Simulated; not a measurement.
`FC[SiH2][SiH2]F` + `N[SiH3]` → `F[SiH2]N[SiH3]` + `FC[SiH3]` at 500 K and 1 bar (cleavage of the Si–Si bond).

Isolated molecules relaxed with PBE0-D4/def2-TZVP; ΔE leaves out vibrations. CCSD(T)/CBS adds triple-zeta CCSD(T) − MP2 to the extrapolated MP2 energy (def2 sets, frozen cores). This one scheme is used for every species. One conformer a species, not always the lowest.

| species | CCSD(T)/CBS energy (Eh) | H − E (kJ/mol) | S (J/(mol·K)) |
| --- | --- | --- | --- |
| `FC[SiH2][SiH2]F` | -819.44343 | 227.1 | 445.4 |
| `N[SiH3]` | -346.80422 | 161.3 | 303.9 |
| `F[SiH2]N[SiH3]` | -736.37696 | 207.5 | 402.5 |
| `FC[SiH3]` | -429.90570 | 175.1 | 332.8 |

H − E and S are ideal-gas, rigid-rotor, harmonic terms from PBE0-D4/def2-TZVP, for one conformer and one mirror image of each species. 1 Eh = 2625.50 kJ/mol, R = 8.31446 J/(mol·K).

Question: By hand: ΔE, ΔH, ΔS and ΔG.

Answer: ΔE = (-736.37696) + (-429.90570) − (-819.44343) − (-346.80422) = -0.03501 Eh = -91.9 kJ/mol. Δ(H − E) = 207.5 + 175.1 − 227.1 − 161.3 = -5.8, so ΔH = -97.7 kJ/mol. ΔS = 402.5 + 332.8 − 445.4 − 303.9 = -14.0 J/(mol·K). ΔG = -97.7 − 500 × (-14.0)/1000 = -90.7 kJ/mol.

Question: By hand: the equilibrium constant, and the temperature at which ΔG would vanish if ΔH and ΔS stayed fixed.

Answer: log₁₀ K = −ΔG/(RT ln 10) = 9.5. ΔG = 0 at ΔH/ΔS = 6979 K, far beyond where these terms or the molecules hold.

The number of gas molecules stays the same, so ΔS is small and ΔH decides. A doubt of 5 kJ/mol in ΔE shifts log₁₀ K by 0.5 here. Other conformers and mirror images would add mixing entropy, several J/(mol·K) or more a flexible species. Modes under 60 cm⁻¹, often nearly free rotors, make the harmonic entropy too high. These are equilibria of isolated gas molecules and say nothing of rates. Largest T1 diagnostic: 0.012 (customary marks: 0.02 for closed shells, 0.045 for open ones).

Wall-clock times of runs on species here (7 to 11 atoms): PBE0-D4/def2-TZVP relaxation (4 runs), 4 to 61 s each on 2 to 4 threads, plus one NVIDIA H100 GPU for one of the runs; PBE0-D4/def2-TZVP vibrational analysis (4 runs), 15 s to 3.8 min each on 2 to 4 threads, plus one NVIDIA H100 GPU for one of the runs. They ran on various AMD EPYC and Arm Neoverse processors. The hosts and some GPUs were shared, so the times are rough. The program was a development build.
